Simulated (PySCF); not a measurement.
Gas-phase reaction: C4H8 (trans-2-butene) + 2 CH2FCF3 = 2 C2H5F + 2 C2HF3

Energies from PySCF, thermal terms from the rigid-rotor harmonic-oscillator model, ideal gas at 1 bar. † marks an energy on the PBE0/def2-TZVP geometry and frequencies; other levels use their own. MP2 freezes the core. 6-31G* has spherical d functions here. All species are closed-shell singlets. B3LYP is the form with VWN-RPA correlation. MP2 isn't extrapolated to the basis-set limit; its ΔH°(298 K) is 330.7 kJ in def2-SVP and 305.6 kJ in def2-TZVPP. The harmonic model lacks anharmonicity and excited electronic states, which grow with temperature; levels with a mode under 35 cm⁻¹ are left out. Internal rotation in C4H8 (trans-2-butene), CH2FCF3, C2H5F is treated as a harmonic vibration of one conformer, which makes the entropy rough.

| level | ΔE electronic, kJ | ΔH°(298 K), kJ | ΔS°(298 K), J/K | ΔG°(800 K), kJ |
|---|---|---|---|---|
| B3LYP/def2-TZVP† | 250 | 243 | 187 | 96 |
| BLYP/def2-TZVP† | 219 | 212 | 187 | 65 |
| HF/6-31G* | 338 | 329 | 188 | 180 |
| MP2/def2-SVP† | 338 | 331 | 187 | 184 |
| MP2/def2-TZVPP† | 312 | 306 | 187 | 159 |
ΔH° is lowest at BLYP/def2-TZVP† and highest at MP2/def2-SVP†. No reference value is set beside these.
